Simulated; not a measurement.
`[CH3][GeH2][C]#N` and `N#[C][GeH2][SH]` differ in one atom or group.

PBE0-D4/def2-TZVP geometries, multiplicity 1. Each molecule was computed in one conformer, which needn't be the lowest.

Scalar relativity is left out up to krypton.

```
                                        property  `[CH3][GeH2][C]#N`
             HOMO–LUMO gap (PBE/def2-TZVPP) / eV                6.91
             LUMO energy (B3LYP/def2-TZVPP) / eV               -0.48
              LUMO energy (PBE0/def2-TZVPP) / eV               -0.22
size of the dipole moment (B3LYP/def2-TZVPP) / D                4.33
               HOMO energy (PBE/def2-TZVPP) / eV               -8.05
           HOMO energy (ωB97M-V/def2-TZVPP) / eV              -11.58
```

(1) What does the change do to each property? (Estimate.)

Answers

(1) Computed: 
| property | `N#[C][GeH2][SH]` | shift |
| --- | --- | --- |
| HOMO–LUMO gap (PBE/def2-TZVPP) / eV | 4.84 | -2.07 |
| LUMO energy (B3LYP/def2-TZVPP) / eV | -1.27 | -0.79 |
| LUMO energy (PBE0/def2-TZVPP) / eV | -1.04 | -0.82 |
| size of the dipole moment (B3LYP/def2-TZVPP) / D | 3.42 | -0.91 |
| HOMO energy (PBE/def2-TZVPP) / eV | -6.80 | 1.25 |
| HOMO energy (ωB97M-V/def2-TZVPP) / eV | -10.28 | 1.30 |

With PBE0 the HOMO rises by 1.27 eV and the LUMO falls by 0.82 eV, so the gap narrows by about 2.09 eV. PBE moves the HOMO by 1.25 eV and ωB97M-V by 1.30 eV. The zero-point energy changes by -71.3 kJ/mol with -6 modes. Dipoles are sizes alone; their direction can turn.

B3LYP here is the variant with VWN-RPA as its local correlation; programs differ in this.

Positive LUMOs are unbound, so they and the gaps depend on the basis.

Wall times of runs on species here (7 to 9 atoms): PBE0-D4/def2-TZVPP single point (2 runs), 1.9 to 4.7 s each; B97M-V/def2-TZVPP single point (2 runs), 4.2 to 8 s each; wB97M-V/def2-TZVPP single point (2 runs), 6.5 to 18 s each; PBE0-D4/def2-TZVP relaxation (2 runs), 15 to 23 s each; PBE0-D4/def2-TZVP vibrational analysis (2 runs), 61 s to 4.5 min each. They ran on 2 threads of Intel Xeon 6975P-C (where recorded). Some hosts were shared with other jobs. The program was a development build.
